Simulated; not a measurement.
Correlation energies from several functionals, in hartree. Species: Al3+ [Ne]; C5+ 1s1. All-electron calculation, non-relativistic Kohn-Sham, PBE, spin-polarised, spherical densities, point nucleus. Program: a radial shooting solver on a logarithmic mesh with Libxc functionals. Every spin shell is full or empty, so the densities are truly spherical. Functionals are evaluated on that one density, not self-consistently.

functional      Al3+         C5+
PW92        -0.84882   -0.042930
VWN5        -0.85320   -0.042858
PZ          -0.84595   -0.043184
Wigner      -0.53211           0
PBE         -0.38267  -0.0061833
PBEsol      -0.45091  -0.0087103
LYP         -0.42118           0
AM05        -0.76592   -0.037465
OP (B88)    -0.42416           0
revTPSS     -0.39520           0
SCAN        -0.37217           0
r2SCAN      -0.37547           0
B95         -0.45319           0
Tao-Mo      -0.34649           0

Cost: of two timed runs behind this, the shorter took 0.07 s of wall time and the longer 0.12 s, on one thread (processor not recorded).
